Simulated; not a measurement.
Cost and result for the atomization energy of `FBOCF` (8 atoms, 7 bonds).

Total charge 0; spin multiplicity 1. The geometry is a stationary point of PBE0-D4/def2-TZVP. It is one conformer, not always the lowest. Program: an electronic-structure code. All runs use 2 threads of an Arm Neoverse N1 on a shared host. Times are those of one run each, without the atoms' runs, and a repeat can differ threefold. Electronic energies, without spin–orbit coupling; frozen cores. CCSD(T)/CBS adds CCSD(T) − MP2 in def2-TZVPP to the MP2 limit, and its time is that of the two runs behind it. T1 = 0.013. B3LYP takes the VWN-RPA correlation (the form of Gaussian; ORCA's B3LYP/G).

CCSD(T)/CBS is a level of theory with its own doubt, some kJ/mol a heavy atom from the limit and from the frozen cores, so smaller differences don't rank the functionals.

| level | functions | wall time | atomization (kcal/mol) | difference from CCSD(T)/CBS | per bond |
| --- | --- | --- | --- | --- | --- |
| LDA (SPW92)/def2-TZVPP | 197 | 1.9 s | 927.7 | 134.7 | 19.2 |
| PBE-D4/def2-TZVPP (with forces) | 197 | 4.2 s | 816.8 | 23.8 | 3.4 |
| PBE0-D4/def2-TZVPP | 197 | 4.8 s | 794.5 | 1.5 | 0.2 |
| CAM-B3LYP-D4/def2-TZVPP | 197 | 5.5 s | 801.4 | 8.4 | 1.2 |
| B3LYP-D4/def2-TZVPP (with forces) | 197 | 6 s | 792.9 | -0.1 | 0.0 |
| CCSD(T)/def2-SVP | 85 | 7.5 s | 758.5 | -34.5 | -4.9 |
| r2SCAN-D4/def2-TZVPP (with forces) | 197 | 8.5 s | 798.6 | 5.6 | 0.8 |
| r2SCANh-D4/def2-TZVPP | 197 | 8.5 s | 791.0 | -2.0 | -0.3 |
| ωB97X-V/def2-TZVPP | 197 | 12 s | 794.8 | 1.8 | 0.2 |
| ωB97M-V/def2-TZVPP (with forces) | 197 | 18 s | 797.2 | 4.2 | 0.6 |
| MP2/def2-QZVPP | 375 | 30 s | 812.4 | 19.4 | 2.8 |
| CCSD(T)/def2-TZVPP | 197 | 3.1 min | 773.6 | -19.4 | -2.8 |
| CCSD(T)/CBS(def2) | – | 3.6 min | 793.0 | 0.0 | 0.0 |

In def2-TZVPP, CCSD(T) changes the Hartree–Fock value by +190.0 kcal/mol (the triples alone add +12.6 kcal/mol) and MP2 changes it by +217.2 kcal/mol; breaking electron pairs costs correlation energy, which Hartree–Fock lacks. The D4 term adds +3.9 kcal/mol with B3LYP and +2.0 kcal/mol with PBE0; it sums over pairs of atoms, weighted by their polarisabilities, and B3LYP, whose exchange is more repulsive, gets the larger term. From BLYP to BHLYP (50 % exact exchange), in def2-TZVPP and without D4, the atomization energy moves by −32.0 kcal/mol: exact exchange takes away binding that semilocal exchange gives to molecules.
